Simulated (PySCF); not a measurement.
## Ra(CH3)2: from a saddle point downhill

PySCF 2.14.0, RKS B3LYP, Ra CRENBL with ECP78, C def2-SVP, H def2-SVP; non-relativistic Hamiltonian with scalar-relativistic core potentials where named; density fitting; no spin-orbit coupling. Relaxed within the symmetry of its start, the geometry (D3d) is

```xyz
9

Ra    0.0000    0.0000    0.0000
C     0.0000    0.0000    2.9406
H    -0.8780   -0.5069    3.3990
H     0.8780   -0.5069    3.3990
H     0.0000    1.0138    3.3990
C     0.0000    0.0000   -2.9406
H    -0.8780    0.5069   -3.3990
H     0.8780    0.5069   -3.3990
H     0.0000   -1.0138   -3.3990
```

and its lowest harmonic modes are -130, -130, -21, 187, 187, 239 cm⁻¹ (negative: unstable; uncertain by 10 to 30 cm⁻¹). It was moved along the lowest mode and relaxed again.

Q: Where does it end, and how much lower?

A: In C1, 0.656 eV lower, after 24 steps:
```xyz
9

Ra    1.5411    0.3883    0.0016
C    -0.1637   -0.0417    2.1486
H    -1.0875   -0.5812    1.8559
H     0.2893   -0.6359    2.9705
H    -0.5071    0.9026    2.6225
C    -0.1487   -0.0290   -2.1603
H    -1.1261    0.4705   -1.9946
H     0.2143    0.3265   -3.1468
H    -0.3907   -1.1040   -2.2975
```

Q: How do the contacts change?

A: 
```json
{"contact": "Ra1–C2 (CH3)", "saddle (Å)": "2.941", "end (Å)": "2.775"}
{"contact": "Ra1–C6 (CH3)", "saddle (Å)": "2.941", "end (Å)": "2.775"}
```


Q: Is the end a minimum?

A: No, 1 of the modes stay unstable (below −25 cm⁻¹); lowest modes -78, 52, 78, 294, 301, 309 cm⁻¹.

State: singlet.

Cost: 4 timed runs behind this (inputs of 9 atoms) took 19 s to 2.4 min of wall time each, on 2 threads of Arm Neoverse V2. The hosts were shared with other jobs, which can slow a run.
